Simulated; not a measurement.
Correlation energies of C$_{5}$H$_{16}$N$_{2}$Si, SMILES `CN(C)N[Si](C)(C)C` by basis set

```xyz
24

C    -1.852   -1.152   -1.308
N    -0.994    0.005   -1.197
C    -0.910    0.739   -2.439
N     0.281   -0.341   -0.733
Si    0.714    0.095    0.883
C     0.695    1.957    1.040
C    -0.473   -0.618    2.145
C     2.434   -0.595    1.142
H    -2.850   -0.845   -1.627
H    -1.928   -1.644   -0.338
H    -1.467   -1.886   -2.041
H    -1.909    1.057   -2.748
H    -0.287    1.621   -2.293
H    -0.472    0.134   -3.253
H     0.750   -1.060   -1.276
H     0.901    2.276    2.066
H     1.440    2.415    0.384
H    -0.287    2.346    0.759
H    -1.493   -0.282    1.943
H    -0.465   -1.711    2.128
H    -0.213   -0.296    3.158
H     2.800   -0.348    2.142
H     3.140   -0.182    0.418
H     2.446   -1.685    1.047
```

The species carries charge 0 and has multiplicity 1. All single points use the PBE0-D4/def2-TZVP geometry. It is one conformer, not always the lowest. Frozen core, restricted reference. CBS rows extrapolate triple and quadruple zeta; past MP2 they add the triple-zeta difference.

```
     basis     HF (Eh)  MP2 corr.  CCSD corr.       (T)  CCSD(T) total
  def2-SVP  -596.18355          ?           ?  -0.03724              ?
def2-TZVPP  -596.63360   -1.43808           ?  -0.06056              ?
def2-QZVPP  -596.65762   -1.53242           –         –              –
 CBS(def2)           ?   -1.60231    -1.68533     as TZ              ?
```

**Question.** Fill in the withheld values. (Best estimate.)

**Answer.** The program gave: def2-SVP MP2 corr.: -1.16401; def2-SVP CCSD corr.: -1.26601; def2-SVP CCSD(T) total: -597.48680; def2-TZVPP CCSD corr.: -1.52111; def2-TZVPP CCSD(T) total: -598.21527; CBS(def2) HF (Eh): -596.66093; CBS(def2) CCSD(T) total: -598.40682.

Wall times of runs on this molecule (24 atoms): PBE0-D4/def2-SVP single point, 3.3 s on 4 threads; CCSD(T)/def2-SVP single point, 3.4 s on one NVIDIA H100 GPU, with 4 threads; PBE0-D4/def2-TZVPP single point, 3.9 s on one NVIDIA H100 GPU, with 4 threads; MP2/def2-QZVPP single point, 15 s on one NVIDIA H100 GPU, with 4 threads; PBE0-D4/def2-TZVP relaxation, 31 s on one NVIDIA H100 GPU, with 4 threads; CCSD(T)/def2-TZVPP single point, 74 s on one NVIDIA H100 GPU, with 4 threads. The processor was AMD EPYC 7R13. The hosts and some GPUs were shared with other jobs. The program was a development build.
